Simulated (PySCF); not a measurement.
Compound: C₄H₆FO₃ (charge -1).
Numbering: `[CH3:1][C@H:2]([CH2:3][F:4])[O:5][C:6](=[O:7])[O-:8]` (hydrogens: H9, H10, H11 on C1; H12 on C2; H13, H14 on C3)

Structure used (GFN2-xTB), in Å, numbered top down from 1:
```
atom  x, y, z in Å
C1    -1.1110   -1.2037   -0.5928
C2    -0.1794   -0.2470    0.1507
C3    -0.5922    1.2128   -0.0802
F4    -1.9162    1.4415    0.2614
O5     1.1224   -0.4254   -0.3096
C6     2.2132    0.0975    0.5638
O7     1.8353    0.6498    1.5839
O8     3.3072   -0.1204    0.0866
H9    -1.0478   -1.0139   -1.6622
H10   -0.8065   -2.2298   -0.4051
H11   -2.1365   -1.0604   -0.2584
H12   -0.2258   -0.4407    1.2359
H13    0.0249    1.8643    0.5417
H14   -0.4883    1.4751   -1.1379
```

The geometry is computed with GFN2-xTB (gas phase).

Take the most abundant isotopes and a rigid rotor. The values belong to one conformer with, in the numbering `[CH3:1][C@H:2]([CH2:3][F:4])[O:5][C:6](=[O:7])[O-:8]`, C1–C2–C3–F4 55°, C1–C2–O5–C6 -162°, C2–O5–C6–O7 -1°.

What are A, B and C (MHz)?

Ia = 131.86, Ib = 408.55, Ic = 491.04 u·Å²; 505379 MHz·u·Å²/I gives A = 3833, B = 1237, C = 1029 MHz.

Classify the top.

An asymmetric top; Ray's κ = -0.852.

Is it planar, by Δ = Ic − Ia − Ib?

Not planar: Δ = Ic − Ia − Ib = -49.37 u·Å². For a rigid frame Δ = −2 Σ m c², so Σ m c² = 24.68 u·Å² lies off the ab plane: 6.37 from hydrogen and 18.31 from heavier atoms. The atom farthest from that plane is 1.58 Å away.

List the rotational levels J(Ka,Kc) to J = 3 (cm⁻¹).

Above 0(0,0):
J = 1: 1(0,1) 0.0756, 1(1,1) 0.1622, 1(1,0) 0.1691
J = 2: 2(0,2) 0.2264, 2(1,2) 0.3064, 2(1,1) 0.3272, 2(2,1) 0.5870, 2(2,0) 0.5874
J = 3: 3(0,3) 0.4516, 3(1,3) 0.5226, 3(1,2) 0.5641, 3(2,2) 0.8138, 3(2,1) 0.8158, 3(3,1) 1.2643, 3(3,0) 1.2643
Those of J = 1 are B + C, A + C and A + B.

Estimate the classical rotational partition function at 200 K, 298.15 K and 500 K.

Point group C1, symmetry number σ = 1; q = (√π/σ)·√((kT/h)³/(ABC)), k/h = 20836.6 MHz/K: 216000 at 200 K, 393000 at 298.15 K, 853000 at 500 K.

No GFN2-xTB frequencies stand behind this structure, so it isn't proved a minimum. No vibrational averaging or centrifugal distortion is included, and the geometry carries the error of its method.

Run time: the PBE0/pcSseg-1 NMR shielding run behind this (14 atoms in its input) needed 20 s of wall time on one thread of Arm Neoverse V2, with a peak memory of 0.76 GiB. The host was shared, so the time is rough.
